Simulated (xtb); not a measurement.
xtb input (GFN2-xTB):

```bash
xtb mol.xyz --gfn 2 --sp --chrg -1 --uhf 1
```
mol.xyz:
```
3

C      0.00444035    -0.01369454    -0.61558859
Cl     1.50876048     0.02454684     0.11902958
Cl    -1.51032767    -0.01971347     0.09823698
```

Output:

```
           -------------------------------------------------
          |                Calculation Setup                |
           -------------------------------------------------

           -------------------------------------------------
          |                 G F N 2 - x T B                 |
           -------------------------------------------------

        Reference                      10.1021/acs.jctc.8b01176
      * Hamiltonian:
        H0-scaling (s, p, d)           1.850000    2.230000    2.230000
        zeta-weighting                 0.500000
      * Dispersion:
        s8                             2.700000
        a1                             0.520000
        a2                             5.000000
        s9                             5.000000
      * Repulsion:
        kExp                           1.500000    1.000000
        rExp                           1.000000
      * Coulomb:
        alpha                          2.000000
        third order                    shell-resolved
        anisotropic                    true
        a3                             3.000000
        a5                             4.000000
        cn-shift                       1.200000
        cn-exp                         4.000000
        max-rad                        5.000000

          ...................................................
          :                      SETUP                      :
          :.................................................:
          :  # basis functions                  24          :
          :  # atomic orbitals                  22          :
          :  # shells                            8          :
          :  # electrons                        19          :
          :  max. iterations                   250          :
          :  Hamiltonian                  GFN2-xTB          :
          :  restarted?                      false          :
          :  GBSA solvation                  false          :
          :  PC potential                    false          :
          :  electronic temp.          300.0000000     K    :
          :  accuracy                    1.0000000          :
          :  -> integral cutoff          0.2500000E+02      :
          :  -> integral neglect         0.1000000E-07      :
          :  -> SCF convergence          0.1000000E-05 Eh   :
          :  -> wf. convergence          0.1000000E-03 e    :
          :  Broyden damping             0.4000000          :
          :  net charge                         -1          :
          :  unpaired electrons                  1          :
          ...................................................

 iter      E             dE          RMSdq      gap      omega  full diag
   1    -11.3158148 -0.113158E+02  0.764E+00    2.85       0.0  T
   2    -11.3333368 -0.175220E-01  0.391E+00    3.41       1.0  T
   3    -11.3340299 -0.693073E-03  0.151E+00    3.36       1.0  T
   4    -11.3344307 -0.400825E-03  0.552E-01    3.36       1.0  T
   5    -11.3344381 -0.746061E-05  0.314E-01    3.24       1.0  T
   6    -11.3346552 -0.217021E-03  0.154E-01    3.33       1.0  T
   7    -11.3346043  0.509001E-04  0.199E-01    3.27       1.0  T
   8    -11.3346838 -0.794939E-04  0.258E-02    3.31       2.2  T
   9    -11.3346847 -0.917337E-06  0.379E-03    3.30      15.3  T
  10    -11.3346847 -0.260050E-07  0.149E-03    3.30      38.7  T
  11    -11.3346847 -0.930916E-09  0.526E-04    3.30     109.8  T
  12    -11.3346847 -0.442558E-09  0.184E-04    3.30     314.0  T

   *** convergence criteria satisfied after 12 iterations ***

         #    Occupation            Energy/Eh            Energy/eV
      -------------------------------------------------------------
         1        2.0000           -0.8610608             -23.4307
       ...           ...                  ...                  ...
         4        2.0000           -0.2775835              -7.5534
         5        2.0000           -0.2481256              -6.7518
         6        2.0000           -0.2461895              -6.6992
         7        2.0000           -0.2252443              -6.1292
         8        2.0000           -0.2196371              -5.9766
         9        2.0000           -0.1116337              -3.0377
        10        1.0000           -0.0399371              -1.0867 (HOMO)
        11                          0.0814727               2.2170 (LUMO)
        12                          0.1504283               4.0934
        13                          0.2330138               6.3406
        14                          0.2330891               6.3427
        15                          0.2332023               6.3458
       ...                                ...                  ...
        22                          0.5561901              15.1347
      -------------------------------------------------------------
                  HL-Gap            0.1214098 Eh            3.3037 eV
             Fermi-level           -0.0275088 Eh           -0.7486 eV

 SCC (total)                   0 d,  0 h,  0 min,  0.005 sec
 SCC setup                      ...        0 min,  0.000 sec (  3.100%)
 Dispersion                     ...        0 min,  0.000 sec (  0.914%)
 classical contributions        ...        0 min,  0.000 sec (  0.650%)
 integral evaluation            ...        0 min,  0.001 sec ( 15.683%)
 iterations                     ...        0 min,  0.003 sec ( 55.202%)
 molecular gradient             ...        0 min,  0.001 sec ( 18.527%)
 printout                       ...        0 min,  0.000 sec (  4.818%)

         :::::::::::::::::::::::::::::::::::::::::::::::::::::
         ::                     SUMMARY                     ::
         :::::::::::::::::::::::::::::::::::::::::::::::::::::
         :: total energy             -11.317417678220 Eh    ::
         :: gradient norm              0.123592783149 Eh/a0 ::
         :: HOMO-LUMO gap              3.303729516050 eV    ::
         ::.................................................::
         :: SCC energy               -11.334684710854 Eh    ::
         :: -> isotropic ES            0.128794244460 Eh    ::
         :: -> anisotropic ES         -0.011644912666 Eh    ::
         :: -> anisotropic XC         -0.008756588416 Eh    ::
         :: -> dispersion             -0.001947000628 Eh    ::
         :: repulsion energy           0.017267032634 Eh    ::
         :: add. restraining           0.000000000000 Eh    ::
         :: total charge              -1.000000000000 e     ::
         :::::::::::::::::::::::::::::::::::::::::::::::::::::

           -------------------------------------------------
          |                Property Printout                |
           -------------------------------------------------

    * Orbital Energies and Occupations

         #    Occupation            Energy/Eh            Energy/eV
      -------------------------------------------------------------
         1        2.0000           -0.8610608             -23.4307
         2        2.0000           -0.8601701             -23.4064
         3        2.0000           -0.3390118              -9.2250
         4        2.0000           -0.2775835              -7.5534
         5        2.0000           -0.2481256              -6.7518
         6        2.0000           -0.2461895              -6.6992
         7        2.0000           -0.2252443              -6.1292
         8        2.0000           -0.2196371              -5.9766
         9        2.0000           -0.1116337              -3.0377
        10        1.0000           -0.0399371              -1.0867 (HOMO)
        11                          0.0814727               2.2170 (LUMO)
        12                          0.1504283               4.0934
Note: The following floating-point exceptions are signalling: IEEE_UNDERFLOW_FLAG IEEE_DENORMAL
normal termination of xtb
        13                          0.2330138               6.3406
        14                          0.2330891               6.3427
        15                          0.2332023               6.3458
        16                          0.2332058               6.3459
        17                          0.2353852               6.4052
        18                          0.2365729               6.4375
        19                          0.2531800               6.8894
        20                          0.2657304               7.2309
        21                          0.4475713              12.1790
        22                          0.5561901              15.1347
      -------------------------------------------------------------
                  HL-Gap            0.1214098 Eh            3.3037 eV
             Fermi-level           -0.0275088 Eh           -0.7486 eV

     #   Z          covCN         q      C6AA      α(0)
     1   6 C        1.785    -0.200    37.083     9.843
     2  17 Cl       0.955    -0.400   112.187    16.204
     3  17 Cl       0.955    -0.400   112.187    16.204

 Mol. C6AA /au·bohr⁶  :        743.622396
 Mol. C8AA /au·bohr⁸  :      28750.990317
 Mol. α(0) /au        :         42.251510

Wiberg/Mayer (AO) data.
largest (>0.10) Wiberg bond orders for each atom

 ---------------------------------------------------------------------------
     #   Z sym  total        # sym  WBO       # sym  WBO       # sym  WBO
 ---------------------------------------------------------------------------
     1   6 C    2.052 --     2 Cl   1.026     3 Cl   1.026
     2  17 Cl   1.076 --     1 C    1.026
     3  17 Cl   1.076 --     1 C    1.026
 ---------------------------------------------------------------------------

Topologies differ in total number of bonds
Writing topology from bond orders to xtbtopo.mol

molecular dipole:
                 x           y           z       tot (Debye)
 q only:       -0.000       0.002       0.069
   full:       -0.002       0.007       0.336       0.853
molecular quadrupole (traceless):
                xx          xy          yy          xz          yz          zz
 q only:       -6.355      -0.143       3.405      -0.064      -0.011       2.950
  q+dip:       -8.760      -0.216       6.026      -0.078      -0.075       2.734
   full:       -8.107      -0.202       5.731      -0.071      -0.076       2.375

           -------------------------------------------------
          | TOTAL ENERGY              -11.317417678220 Eh   |
          | GRADIENT NORM               0.123592783149 Eh/α |
          | HOMO-LUMO GAP               3.303729516050 eV   |
           -------------------------------------------------

------------------------------------------------------------------------
------------------------------------------------------------------------
 total:
 SCF:
```
